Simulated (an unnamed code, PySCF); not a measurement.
Torsion H5–C1–O2–Se3 in CH5NOSe (SMILES CO[Se]N); at each angle all else is relaxed with GFN2-xTB, and the levels are single points there.
Geometry at 60° (charge 0, multiplicity 1):
```xyz
9

C     -1.50405    -0.02318     0.34478
O     -0.83609     0.68544    -0.66671
Se    -0.05344     2.30032    -0.24768
N      1.65295     1.82751     0.13691
H     -2.33260     0.55047     0.76824
H     -0.82901    -0.32111     1.15424
H     -1.89963    -0.92108    -0.13296
H      1.75751     1.27136     0.97822
H      2.13153     1.38304    -0.63797
```

On the grid 0° to 120°, 120° is the highest and 60° the lowest point at MP2/CBS(cc-pVTZ, cc-pVQZ) + ΔCCSD(T)/cc-pVTZ.

Cores are frozen in the correlated methods. Filled d and f shells under p-block atoms count as core. CBS: X⁻³ extrapolation of the correlation energy, Hartree–Fock from the larger set. Rows in 6-31G* carry no dispersion term and start afresh at each structure (6-31G* with six Cartesian d functions); the Pople sets are all-electron and without relativity.

Programs: the unnamed code with Gaussian orbitals; PySCF for 6-31G* rows, the dispersion terms. Each number belongs to the level named beside it.

### Question
What is the computed energy at 120° less that at 60° (HF/6-31G*)?

### Answer
5 kJ/mol
